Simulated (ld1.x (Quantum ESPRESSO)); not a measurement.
# Transferability test, TM potential for mendelevium (Md)

```
Element                 : mendelevium
Generator               : ld1.x (Quantum ESPRESSO) 7.5
Type                    : norm-conserving Troullier–Martins (Kleinman–Bylander form)
Functional              : PBE
Relativity              : scalar-relativistic
Frozen core             : [Xe] 4f14 5d10
Valence charge          : 23
Reference configuration : 5f13 6s2 6p6 6d0 7s1.75 7p0.25
Partial waves           : 6p (bound): rc 1.70 bohr; 6d (bound, empty): rc 3.20 bohr; 5f (bound): rc 1.40 bohr; 6s (bound): rc 1.40 bohr
Local potential         : the s channel
Core correction         : a·sin(br)/r model core inside 1.05 bohr
```

Occupied shells without a wave of their own: 7p, 7s. They enter only through the test configuration that unscreens the potential, and ld1.x also counts them in the model core charge.

Energies are relative to the spin-unpolarised reference configuration 5f13 6s2 6p6 6d0 7s1.75 7p0.25; without spin polarisation the order of configurations can differ from experiment.

ld1.x takes every shell without a wave as core, so the model core holds the 7p, 7s electrons as well and exchange and correlation see them twice. This cancels in the reference configuration, but the file is broken for other ones, and its errors say nothing about a proper core correction.

```json
{"valence configuration": "5f13 6s2 6p6 6d0 7s2 7p0", "charge": "0", "ΔE all-electron (eV)": "-0.828", "error AE − PS (meV)": "+16"}
{"valence configuration": "5f13 6s2 6p6 6d0 7s1 7p0", "charge": "+1", "ΔE all-electron (eV)": "5.981", "error AE − PS (meV)": "-207"}
{"valence configuration": "5f13 6s2 6p6 6d0 7s0 7p0", "charge": "+2", "ΔE all-electron (eV)": "18.766", "error AE − PS (meV)": "-706"}
{"valence configuration": "5f11 6s2 6p6 6d0 7s0 7p0", "charge": "+4", "ΔE all-electron (eV)": "90.931", "error AE − PS (meV)": "-1288"}
{"valence configuration": "5f12 6s2 6p6 6d0 7s0 7p0", "charge": "+3", "ΔE all-electron (eV)": "46.721", "error AE − PS (meV)": "-962"}
{"valence configuration": "5f13 6s2 6p5 6d0 7s2 7p0", "charge": "+1", "ΔE all-electron (eV)": "29.612", "error AE − PS (meV)": "-78"}
{"valence configuration": "5f13 6s2 6p6 6d0 7s1 7p1", "charge": "0", "ΔE all-electron (eV)": "2.635", "error AE − PS (meV)": "-92"}
```

These tests converged, but a pseudo level misses the all-electron one widely, so the file describes the atom poorly there or has found another state: 5f13 6s2 6p6 6d0 7s1 7p0: empty 7p by 3.6 eV; 5f13 6s2 6p6 6d0 7s0 7p0: empty 7p by 4.7 eV.

The calculation behind this took 2.7 s on one thread (processor not recorded).
